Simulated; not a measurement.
`[SiH3][CH](Cl)[InH2]` + `C/N=[CH]\[GeH3]` → `[GeH3]/[CH]=[N]/[InH2]` + `CC([SiH3])Cl`  (redistribution)

Isolated molecules relaxed with PBE0-D4/def2-TZVP; ΔE leaves out vibrations. CBS: MP2 limit from def2 TZ/QZ plus the TZ coupled-cluster correction, frozen cores. Double bonds are as drawn, so ΔE can hold a change between cis and trans. Elements past krypton have def2 core potentials. For Ge, In outer-core shells are correlated without core-valence functions, which leaves a few kJ/mol of doubt a bond. Scalar relativity is left out up to krypton. Close contacts that the SMILES don't draw, and that count in the energies: In···Cl 2.92 Å in `[SiH3][CH](Cl)[InH2]`.

`[SiH3][CH](Cl)[InH2]`:

```xyz
10

Si   -1.519    0.433   -0.134
C     0.174    0.296    0.630
Cl    0.210   -1.092    1.816
In    1.811   -0.523   -0.563
H    -2.586    0.662    0.879
H    -1.490    1.584   -1.081
H    -1.826   -0.810   -0.887
H     0.466    1.182    1.194
H     1.364   -1.642   -1.784
H     3.396   -0.090   -0.070
```

`C/N=[CH]\[GeH3]`:

Z-matrix (Å, degrees):
```
C
N 1 1.435
H 1 1.093 2 108.8
H 1 1.093 2 108.9 3 -116.0
H 1 1.100 2 114.7 3 122.0
C 2 1.261 1 120.3 3 -121.2
Ge 6 1.986 2 128.7 1 0.0
H 6 1.095 2 116.1 1 180.0
H 7 1.538 6 111.7 2 -61.6
H 7 1.538 6 111.7 2 60.3
H 7 1.537 6 106.6 2 179.4
```

`[GeH3]/[CH]=[N]/[InH2]`:

Cartesian coordinates in Å:
```
Ge 0.496 1.560 -1.358
C 0.018 0.286 0.085
N -0.090 -0.945 -0.163
In -0.598 -2.187 1.446
H 0.653 0.796 -2.677
H 1.810 2.282 -0.998
H -0.602 2.635 -1.488
H -0.138 0.739 1.089
H -0.805 -1.297 2.916
H -0.745 -3.868 1.149
```

`CC([SiH3])Cl`:

```xyz
11

C     1.353    0.083    0.448
C    -0.146    0.020    0.647
Si   -1.146    0.052   -0.956
Cl   -0.598   -1.498    1.507
H     1.880    0.025    1.402
H     1.702   -0.737   -0.184
H     1.621    1.026   -0.037
H    -0.477    0.827    1.305
H    -0.749   -1.108   -1.792
H    -0.842    1.313   -1.689
H    -2.597   -0.003   -0.652
```

| species | MP2/def2-QZVPP energy (Eh) |
| --- | --- |
| `[SiH3][CH](Cl)[InH2]` | -980.04317 |
| `C/N=[CH]\[GeH3]` | -2210.78369 |
| `[GeH3]/[CH]=[N]/[InH2]` | -2361.79524 |
| `CC([SiH3])Cl` | -829.04305 |

(1) Work out ΔE.

Largest T1 diagnostic among the species: 0.014.

Answers

(1) ΔE = (-2361.79524) + (-829.04305) − (-980.04317) − (-2210.78369) = -0.01143 Eh = -7.2 kcal/mol. CCSD(T)/CBS gives -6.5 kcal/mol.

In def2-TZVPP, CCSD(T) changes the Hartree–Fock value by +3.1 kcal/mol (the triples alone add +0.3 kcal/mol) and MP2 changes it by +2.7 kcal/mol.

Wall-clock times of runs on species here (10 to 11 atoms): PBE0-D4/def2-TZVPP single point (4 runs), 1.2 to 3.6 s each; MP2/def2-QZVPP single point (4 runs), 8 to 32 s each; PBE0-D4/def2-TZVP relaxation (4 runs), 16 to 30 s each; CCSD(T)/def2-TZVPP single point (4 runs), 66 s to 2.9 min each; PBE0-D4/def2-TZVP vibrational analysis (3 runs), 63 s to 2.5 min each. They ran on 4 threads of various AMD EPYC and Arm Neoverse processors. The hosts were shared, and the program was a development build.
